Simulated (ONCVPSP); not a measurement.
**Cu: ONCV pseudisation with PBEsol, scalar-relativistic reference atom.**

ONCVPSP 4.0.1 was run on this input:

```
# ATOM AND REFERENCE CONFIGURATION
# atsym  z   nc   nv     iexc    psfile
  Cu 29.00    3    4  -116133      upf
#
#   n    l    f
    1    0    2.00
    2    0    2.00
    2    1    6.00
    3    0    2.00
    3    1    6.00
    3    2   10.00
    4    0    1.00
#
# PSEUDOPOTENTIAL AND OPTIMIZATION
# lmax
    2
#
#   l,   rc,      ep,       ncon, nbas, qcut
    0    1.00    0.00    4    8    9.50
    1    0.90    0.00    5    9   19.40
    2    1.60    0.00    5   10    9.70
#
# LOCAL POTENTIAL
# lloc, lpopt,  rc(5),   dvloc0
    4    3    0.70    1.00
#
# VANDERBILT-KLEINMAN-BYLANDER PROJECTORs
# l, nproj, debl
    0    2    2.70
    1    3    0.80
    2    2    3.20
#
# MODEL CORE CHARGE
# icmod, fcfact, rcfact
    3    4.25    1.15
#
# LOG DERIVATIVE ANALYSIS
# epsh1, epsh2, depsh
   -6.00    5.00    0.04
#
# OUTPUT GRID
# rlmax, drl
    6.00    0.01
#
# TEST CONFIGURATIONS
# ncnf
    4
# nvcnf
#   n    l    f
    4
    3    0    2.00
    3    1    6.00
    3    2   10.00
    4    0    0.00
#
    4
    3    0    2.00
    3    1    6.00
    3    2    9.00
    4    0    0.00
#
    4
    3    0    2.00
    3    1    6.00
    3    2    8.00
    4    0    0.00
#
    4
    3    0    2.00
    3    1    6.00
    3    2    9.00
    4    0    2.00
#
```

Command:

```bash
oncvpsp.x < Cu.dat > Cu.out
```

Output (shortened: citation, most of the input echo, consistency checks and plot data are left out):

```
ONCVPSP  (Optimized Norm-Conservinng Vanderbilt PSeudopotential)
scalar-relativistic version 4.0.1

#   n    l    f        energy (Ha)
    1    0    2.00    -3.2497347E+02
    2    0    2.00    -3.9007500E+01
    2    1    6.00    -3.3677990E+01
    3    0    2.00    -4.2042910E+00
    3    1    6.00    -2.6459231E+00
    3    2   10.00    -1.8594224E-01
    4    0    1.00    -1.6936025E-01

Reference configufation results
  iterations    41
  all-electron total energy (Ha)   -1.65349048D+03

Begin loop to  construct optimized pseudo wave functions
and semi-local pseudopoentials for all angular momenta

Calculating optimized projector #   1

 for l=   0

    Fraction of norm inside rc  0.863094
    Optimizing pswf for qcut=   9.48 a_B^-1,  ecut=  44.94 Ha
    Residual kinetic energy error=  5.67D-04 Ha

    Energy error per electron        Cutoff
         Ha          eV             Ha
         0.01000     0.27211       32.05
         0.00100     0.02721       42.21
         0.00010     0.00272      150.34
         0.00001     0.00027      188.13

Calculating optimized projector #   2

 for l=   0

    Fraction of norm inside rc  0.022817
    Optimizing pswf for qcut=   9.48 a_B^-1,  ecut=  44.94 Ha
    Residual kinetic energy error=  9.65D-05 Ha

    Energy error per electron        Cutoff
         Ha          eV             Ha
         0.01000     0.27211       10.03
         0.00100     0.02721       34.05
         0.00010     0.00272       44.78
         0.00001     0.00027      106.71

WARNING wellstate: negative energy specified for n= 4 l=  1
WARNING scattering state with energy  0.25000000
WARNING will be used for the first projector

   Wellstate for l =  1  n =  4
     eigenvalue =   0.2500
     asymptotic potential =   0.7500
     half-point radius =  3.5573

   Wellstate for l =  1  n =  5
     eigenvalue =   1.0500
     asymptotic potential =   1.5500
     half-point radius =  4.2154

Calculating optimized projector #   1

 for l=   1

    Fraction of norm inside rc  0.731376
    Optimizing pswf for qcut=  19.40 a_B^-1,  ecut= 188.11 Ha
    Residual kinetic energy error=  5.80D-08 Ha

    Energy error per electron        Cutoff
         Ha          eV             Ha
         0.01000     0.27211       78.26
         0.00100     0.02721      111.24
         0.00010     0.00272      135.89
         0.00001     0.00027      155.14

Calculating optimized projector #   2

 for l=   1

    Fraction of norm inside rc  0.033283
    Optimizing pswf for qcut=  19.40 a_B^-1,  ecut= 188.11 Ha
    Residual kinetic energy error=  3.48D-09 Ha

    Energy error per electron        Cutoff
         Ha          eV             Ha
         0.01000     0.27211       25.15
         0.00100     0.02721       75.00
         0.00010     0.00272      109.08
         0.00001     0.00027      134.30

Calculating optimized projector #   3

 for l=   1

    Fraction of norm inside rc  0.025556
    Optimizing pswf for qcut=  19.40 a_B^-1,  ecut= 188.11 Ha
    Residual kinetic energy error=  3.11D-09 Ha

    Energy error per electron        Cutoff
         Ha          eV             Ha
         0.01000     0.27211       24.93
         0.00100     0.02721       72.57
         0.00010     0.00272      107.18
         0.00001     0.00027      132.61

   Wellstate for l =  2  n =  5
     eigenvalue =   3.0141
     asymptotic potential =   3.5141
     half-point radius =  2.9134

Calculating optimized projector #   1

 for l=   2

    Fraction of norm inside rc  0.843075
    Optimizing pswf for qcut=   9.71 a_B^-1,  ecut=  47.16 Ha
    Residual kinetic energy error=  6.12D-05 Ha

    Energy error per electron        Cutoff
         Ha          eV             Ha
         0.01000     0.27211       35.19
         0.00100     0.02721       40.85
         0.00010     0.00272       46.31
         0.00001     0.00027      151.35

Calculating optimized projector #   2

 for l=   2

    Fraction of norm inside rc  0.194786
    Optimizing pswf for qcut=   9.71 a_B^-1,  ecut=  47.16 Ha
    Residual kinetic energy error=  4.04D-04 Ha

    Energy error per electron        Cutoff
         Ha          eV             Ha
         0.01000     0.27211       37.83
         0.00100     0.02721       44.44
         0.00010     0.00272       88.05
         0.00001     0.00027      175.55

Construct Vanderbilt / Kleinmman-Bylander projectors

B matrix Hermiticity error, ll=   0
   1   2    4.3956E-04

  Orthonormal projector coefficients  1.9235E+01  4.0573E+00

B matrix Hermiticity error, ll=   1
   1   2    3.4850E-04
   1   3   -4.1085E-04
   2   3    2.4333E-05

  Orthonormal projector coefficients  1.0893E+01  7.2237E+00  4.5418E-01

B matrix Hermiticity error, ll=   2
   1   2   -3.1812E-04

  Orthonormal projector coefficients -5.3996E+00 -3.4570E+00

Model core correction analysis
  based on d2Exc/dn_idn_j

d2excae - all-electron derivatives

   -4.240909D-02   -3.944669D-02   -2.751166D-02   -1.532318D-03
   -3.944685D-02   -3.792420D-02   -2.718616D-02   -1.868360D-03
   -2.751200D-02   -2.718637D-02   -2.463616D-02   -7.531538D-03
   -1.532249D-03   -1.868159D-03   -7.528075D-03   -3.748604D-02

d2excps - pseudofunction derivatives with no core correction

   -5.175638D-02   -4.309558D-02   -2.652547D-02   -2.177630D-03
   -4.309679D-02   -4.147611D-02   -2.749694D-02   -2.129171D-03
   -2.652573D-02   -2.749714D-02   -2.556017D-02   -7.358026D-03
   -2.177933D-03   -2.128988D-03   -7.354560D-03   -3.751463D-02

rms 2nd derivative error    2.857524E-03

rmatch, rhocmatch    0.3715   54.6508

Teter function model core charge with specified parameters

d2excps - pseudofunction derivatives with core correction

   -4.317337D-02   -4.087343D-02   -2.627891D-02   -1.716521D-03
   -4.087346D-02   -4.021610D-02   -2.724335D-02   -2.016015D-03
   -2.627911D-02   -2.724355D-02   -2.547797D-02   -7.347298D-03
   -1.716460D-03   -2.015827D-03   -7.343832D-03   -3.748975D-02

rms 2nd derivative error    9.301194E-04

Pseudoatom total energy -188.713892

Diagnostic tests using Vanderbilt-Kleinman-Bylander pseudopotentials
  1 or more projectors used as specified by nproj input data

   l    rcore       rmatch      e in        delta e   norm test  slope test

   0   1.0029254   1.0333764  -4.2042910  -0.0000088   1.0002310   1.0002390
   0   1.0029254   1.0333764  -0.1693602   0.0000086   1.0000948   1.0000813

   1   0.9005441   0.9278866  -2.6459231  -0.0000137   1.0002058   1.0002652
   1   0.9005441   0.9278866   0.2500000   0.0001001   1.0004706   1.0004706
   1   0.9005441   0.9278866   1.0500000   0.0001262   1.0005256   1.0005256

   2   1.6088262   1.6576736  -0.1859422  -0.0000014   1.0001109   1.0001182
   2   1.6088262   1.6576736   3.0140578   0.0000543   1.0001308   1.0001308

 Testing for bound ghosts
   n   l    E NL Schr. Eq   E Basis Diag.   E Cutoff

   1   0       -4.204300       -4.204253    261.63
   2   0       -0.169352        0.270068    261.63

   2   1       -2.645937       -2.644636    616.54

   3   2       -0.185944       -0.184214    214.26

 Testing for highly-localized positive-energy ghosts
       l    <radius>/rc     E Basis Diag.   E Cutoff

Test configuration 0

   n   l     f        eae           eps        diff
   1   0  2.0000 -324.97347039
   2   0  2.0000  -39.00749990
   2   1  6.0000  -33.67798976
   3   0  2.0000   -4.20429104   -4.20429989   -8.85D-06
   3   1  6.0000   -2.64592314   -2.64593685   -1.37D-05
   3   2 10.0000   -0.18594224   -0.18594361   -1.37D-06
   4   0  1.0000   -0.16936025   -0.16935166    8.59D-06

    Total energies and differences
      AE_ref= -1.65349048D+03  AE_tst= -1.65349048D+03  dif=  0.00D+00
      PS_ref= -1.88713892D+02  PS_tst= -1.88713892D+02  dif=  1.85D-11
      PSP excitation error= -1.85D-11

Test configuration 1

   n   l     f        eae           eps        diff
   1   0  2.0000 -325.28907822
   2   0  2.0000  -39.31314948
   2   1  6.0000  -33.98450218
   3   0  2.0000   -4.51954537   -4.51945133    9.40D-05
   3   1  6.0000   -2.96243084   -2.96181527    6.16D-04
   3   2 10.0000   -0.50135177   -0.50186624   -5.14D-04

    Total energies and differences
      AE_ref= -1.65349048D+03  AE_tst= -1.65319260D+03  dif=  2.98D-01
      PS_ref= -1.88713892D+02  PS_tst= -1.88416318D+02  dif=  2.98D-01
      PSP excitation error=  3.04D-04

Test configuration 2

   n   l     f        eae           eps        diff
   1   0  2.0000 -325.91458699
   2   0  2.0000  -39.95090070
   2   1  6.0000  -34.62084051
   3   0  2.0000   -5.14282741   -5.14189260    9.35D-04
   3   1  6.0000   -3.58067272   -3.57993174    7.41D-04
   3   2  9.0000   -1.08797326   -1.08641006    1.56D-03

    Total energies and differences
      AE_ref= -1.65349048D+03  AE_tst= -1.65240935D+03  dif=  1.08D+00
      PS_ref= -1.88713892D+02  PS_tst= -1.87633064D+02  dif=  1.08D+00
      PSP excitation error=  3.05D-04

Test configuration 3

psatom: WARNING lschvkbb convergence error n,l,iter=   3   2   3
ea(ii),et,emin,emax -1.859436E-01 -2.045380E-01 -2.045380E-01 -2.045380E-01
run_config: WARNING for fully non-local PS atom, stg. 1
 WARNING no output for configuration 4

Test configuration 4

   n   l     f        eae           eps        diff
   1   0  2.0000 -325.16519108
   2   0  2.0000  -39.22057682
   2   1  6.0000  -33.88892368
   3   0  2.0000   -4.39894928   -4.39646158    2.49D-03
   3   1  6.0000   -2.83583983   -2.83465026    1.19D-03
   3   2  9.0000   -0.35081469   -0.34738723    3.43D-03
   4   0  2.0000   -0.21431783   -0.21491896   -6.01D-04

    Total energies and differences
      AE_ref= -1.65349048D+03  AE_tst= -1.65341747D+03  dif=  7.30D-02
      PS_ref= -1.88713892D+02  PS_tst= -1.88642519D+02  dif=  7.14D-02
      PSP excitation error=  1.64D-03
```

The run took about 4.9 s on one core of a shared server CPU.
